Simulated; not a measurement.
The numbers below are computed, except where a source is named.
All-electron atom: Th38+ in [Kr] 4d10 4f5 6p1 (not the ground configuration).

Level of theory: Dirac Kohn-Sham, PBE, spin-unpolarised, spherical densities, point nucleus; open shells fill j = l - 1/2 first (a radial shooting solver on a logarithmic mesh with Libxc functionals).

Energy parts (Ry):
| part | energy |
|---|---|
| total | -51385.5427 |
| kinetic | 62667.1121 |
| electron-nucleus | -126426.5581 |
| Hartree | 13170.0491 |
| exchange-correlation | -796.1457 |

Orbitals (lengths in bohr, moments of r in powers of bohr; <r^-3> diverges for s and p1/2; r(max) is where P^2 peaks):
orbital,occ.,eigenvalue (Ry),<r^-3>,r(max),<1/r>,<r^4>,small-component weight
1s1/2,2,-8181.778,-,0.008434,118.3,2.195e-07,1.21e-01
2s1/2,2,-1605.040,-,0.05015,29.76,0.00003013,2.84e-02
2p1/2,2,-1550.274,-,0.03601,29.65,0.00001737,2.85e-02
2p3/2,4,-1297.760,32630,0.04469,22.22,0.00003169,2.43e-02
3s1/2,2,-483.2614,-,0.1412,10.89,0.001054,9.80e-03
3p1/2,2,-458.6568,-,0.1309,10.78,0.0008974,9.74e-03
3p3/2,4,-400.2887,8106,0.1481,8.825,0.001380,8.53e-03
3d3/2,4,-361.4339,1436,0.1141,8.716,0.0008745,8.40e-03
3d5/2,6,-349.4482,1120,0.1187,8.314,0.0009893,8.09e-03
4s1/2,2,-194.1229,-,0.3085,4.884,0.01839,3.86e-03
4p1/2,2,-183.1227,-,0.3039,4.786,0.01831,3.77e-03
4p3/2,4,-166.1972,2412,0.3341,4.125,0.02586,3.35e-03
4d3/2,4,-148.8283,413.8,0.3192,3.982,0.02487,3.18e-03
4d5/2,6,-145.4921,317.3,0.3275,3.846,0.02723,3.08e-03
4f5/2,5,-123.7342,83.25,0.2707,3.643,0.02170,2.78e-03
4f7/2,0,-122.7743,78.63,0.2740,3.594,0.02256,2.74e-03
6p1/2,1,-60.85747,-,0.9843,1.577,1.253,1.01e-03
6p3/2,0,-57.74289,462.7,1.041,1.455,1.538,9.55e-04

The highest occupied level is 6p1/2 at -828.01 eV. The configuration is held as typed, so some empty levels lie below it. Summed over all electrons, <r^2> = 4.363 bohr^2, which gives a Langevin (diamagnetic) susceptibility term of -3.46 x 10^-6 cm^3/mol.

The run behind this needed 0.15 s of wall time on one thread (processor not recorded).
